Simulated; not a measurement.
Geometry (Å), basis def2-TZVPD:
```xyz
3

La     0.11214    -0.10383     0.13944
O      1.06146     0.53347    -1.54983
O     -1.86042     0.20629     0.55635
```

Output of a run of the program:

```
Functional definition: PBE0
integrals: 0.04 GiB planned
756 factors; their error is unknown
mean field: 0.48 GiB planned
mean field evaluation 1: about -4920.7321 eV, gradient 7.5e1 eV
mean field evaluation 2: about -4660.9217 eV, gradient 2.0e2 eV
mean field evaluation 4: about -4941.4715 eV, gradient 5.4e0 eV
mean field evaluation 8: about -4941.7144 eV, gradient 3.4e-1 eV
mean field evaluation 16: about -4941.7483 eV, gradient 1.8e-2 eV
mean field evaluation 32: about -4941.7491 eV, gradient 1.4e-1 eV
mean field evaluation 64: about -4941.7484 eV, gradient 5.8e-5 eV
mean field -4941.76861610 eV, -181.6066469908 hartree, gradient 7.9e-6 eV, S^2 2.018270; 6 other end points of the search recorded, 0 dependent functions left out
reference -4941.76865724 eV, -181.6066485023 hartree; 14, 12 occupied and 109, 111 virtual orbitals, 756 factors
Total energy: -4941.76865724 eV, -181.6066485023 hartree
```

**Question.** Write an input that produces this run.

**Answer.** Several could match; the one computed here: 
Input:
```yaml
crystal:
  periodic: [false, false, false]
  atoms:
    - {symbol: La, position_ang: [0.11213516, -0.10382619, 0.13943603]}
    - {symbol: O, position_ang: [1.06146195, 0.53346700, -1.54983025]}
    - {symbol: O, position_ang: [-1.86042500, 0.20629463, 0.55634853]}
basis:
  gaussian:
    orbitals: def2-TZVPD
hamiltonian:
  xc: {name: PBE0}
total_charge: 1
magnetization: {spin_polarized: true, initial_magnetization: 2}
```
